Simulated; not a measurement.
C₄₄H₄₂, a nanocrystal cut from cubic diamond, relaxed as a singlet with RKS r2SCAN-D4/def2-SVP, starting from the GFN2-xTB geometry. Force threshold 0.03 eV/Å.

Single mean-field runs in def2-SVP are fitted with def2-universal-jkfit.

Start:

Cartesian coordinates in Å:
```
C 2.782 1.550 1.726
C 2.821 -0.938 2.071
C 0.643 0.259 1.804
C 3.621 0.042 -0.098
C -1.542 1.442 1.534
C 0.611 2.734 1.461
C 1.439 1.238 -0.359
C -0.747 2.421 -0.631
C -1.503 -1.018 1.874
C 0.689 -2.217 2.144
C 1.479 -1.242 -0.017
C -0.666 -2.521 0.052
C -3.694 0.165 1.610
C -2.898 1.131 -0.556
C -2.858 -1.330 -0.216
C -0.712 -0.049 -0.285
C 0.084 0.932 -2.436
C 0.125 -1.550 -2.093
C -2.066 -0.360 -2.362
C 2.280 -0.261 -2.171
C -2.105 2.117 -2.714
C -2.021 -2.840 -2.027
C 2.025 2.840 2.025
C 2.102 -2.121 2.713
C -0.124 1.552 2.093
C -0.084 -0.931 2.437
C -2.279 0.265 2.172
C 2.066 0.359 2.363
C 2.857 1.329 0.216
C 2.896 -1.133 0.557
C 0.711 0.051 0.286
C 3.695 -0.164 -1.608
C -1.481 1.243 0.017
C 0.664 2.523 -0.052
C 1.502 1.020 -1.873
C -0.692 2.217 -2.145
C -1.440 -1.236 0.359
C 0.744 -2.420 0.630
C 1.542 -1.439 -1.534
C -0.609 -2.733 -1.461
C -3.622 -0.044 0.101
C -2.822 0.935 -2.071
C -2.781 -1.552 -1.726
C -0.643 -0.258 -1.803
H 3.799 1.619 2.133
H 3.838 -0.864 2.477
H 4.636 0.115 0.312
H -2.086 2.370 1.752
H 0.062 3.659 1.679
H -1.292 3.348 -0.410
H -2.020 -1.868 2.337
H 0.168 -3.066 2.604
H -1.184 -3.371 0.515
H -4.247 1.081 1.832
H -4.223 -0.669 2.077
H -3.446 2.057 -0.340
H -3.375 -2.181 0.247
H 0.137 0.781 -3.522
H 0.178 -1.697 -3.180
H -2.011 -0.511 -3.449
H 2.331 -0.410 -3.257
H -2.654 3.040 -2.513
H -2.062 1.981 -3.798
H -2.538 -3.690 -1.577
H -1.980 -3.005 -3.107
H 1.986 3.009 3.103
H 2.542 3.688 1.568
H 2.061 -1.990 3.797
H 2.651 -3.043 2.508
H -0.178 1.701 3.179
H -0.137 -0.781 3.523
H -2.327 0.415 3.258
H 2.013 0.509 3.449
H 3.377 2.177 -0.247
H 3.442 -2.060 0.340
H 4.225 0.672 -2.071
H 4.248 -1.080 -1.833
H 1.182 3.372 -0.517
H 2.019 1.872 -2.335
H -0.174 3.067 -2.607
H 1.289 -3.347 0.409
H 2.087 -2.367 -1.752
H -0.057 -3.656 -1.676
H -4.638 -0.118 -0.307
H -3.839 0.857 -2.477
H -3.797 -1.623 -2.134
```

(1) Estimate the energy that the relaxation releases and the steps that it takes.

(2) Does the start keep its bonding and symmetry?

(3) Predict the relaxed structure.

## Answers

(1) 0.24 eV, in 3 steps; 30 s on 4 threads of AMD EPYC 7R13 on a shared host and a share (37 GiB) of an NVIDIA H100 80GB HBM3. No frequencies were taken in this run, so the end may be a saddle point.

(2) By distances, no bond broke or formed. The bond that changes most is C16–C44, from 1.53 to 1.56 Å (atoms count from 1). Point group D3d at the start, D3d at the end, both within 0.05 Å.

(3) 
```xyz
86

C     2.800    1.566    1.739
C     2.840   -0.947    2.087
C     0.648    0.263    1.829
C     3.648    0.044   -0.106
C    -1.552    1.448    1.550
C     0.617    2.754    1.472
C     1.457    1.256   -0.367
C    -0.746    2.438   -0.639
C    -1.512   -1.022    1.891
C     0.697   -2.231    2.161
C     1.497   -1.262   -0.019
C    -0.666   -2.542    0.049
C    -3.716    0.164    1.620
C    -2.922    1.135   -0.563
C    -2.883   -1.337   -0.221
C    -0.719   -0.051   -0.288
C     0.087    0.942   -2.452
C     0.128   -1.568   -2.105
C    -2.089   -0.362   -2.378
C     2.299   -0.265   -2.187
C    -2.114    2.131   -2.730
C    -2.034   -2.857   -2.040
C     2.034    2.857    2.040
C     2.114   -2.131    2.730
C    -0.128    1.568    2.105
C    -0.087   -0.942    2.452
C    -2.299    0.265    2.187
C     2.089    0.362    2.378
C     2.883    1.337    0.221
C     2.922   -1.136    0.563
C     0.719    0.051    0.288
C     3.716   -0.164   -1.620
C    -1.497    1.262    0.019
C     0.666    2.542   -0.049
C     1.512    1.022   -1.891
C    -0.697    2.231   -2.161
C    -1.457   -1.256    0.367
C     0.746   -2.438    0.639
C     1.552   -1.448   -1.550
C    -0.617   -2.754   -1.472
C    -3.648   -0.044    0.106
C    -2.840    0.947   -2.087
C    -2.800   -1.567   -1.739
C    -0.648   -0.263   -1.829
H     3.826    1.634    2.148
H     3.866   -0.869    2.493
H     4.670    0.118    0.311
H    -2.104    2.386    1.765
H     0.057    3.684    1.686
H    -1.301    3.371   -0.416
H    -2.035   -1.883    2.355
H     0.165   -3.085    2.622
H    -1.192   -3.397    0.520
H    -4.283    1.085    1.851
H    -4.255   -0.676    2.094
H    -3.470    2.074   -0.341
H    -3.402   -2.196    0.249
H     0.139    0.786   -3.549
H     0.179   -1.714   -3.203
H    -2.031   -0.513   -3.475
H     2.340   -0.416   -3.282
H    -2.668    3.067   -2.534
H    -2.075    2.000   -3.826
H    -2.559   -3.721   -1.596
H    -1.994   -3.027   -3.131
H     1.994    3.027    3.131
H     2.559    3.721    1.596
H     2.074   -2.001    3.826
H     2.668   -3.067    2.534
H    -0.179    1.714    3.203
H    -0.139   -0.786    3.549
H    -2.340    0.416    3.282
H     2.031    0.513    3.475
H     3.402    2.196   -0.249
H     3.470   -2.074    0.341
H     4.255    0.676   -2.094
H     4.283   -1.085   -1.851
H     1.192    3.397   -0.520
H     2.035    1.883   -2.355
H    -0.165    3.085   -2.622
H     1.301   -3.371    0.416
H     2.104   -2.386   -1.765
H    -0.057   -3.684   -1.686
H    -4.670   -0.118   -0.311
H    -3.867    0.869   -2.493
H    -3.826   -1.634   -2.148
```
Bond lengths: 67 × C–C 1.53 to 1.56 Å; 42 × C–H 1.10 to 1.11 Å.
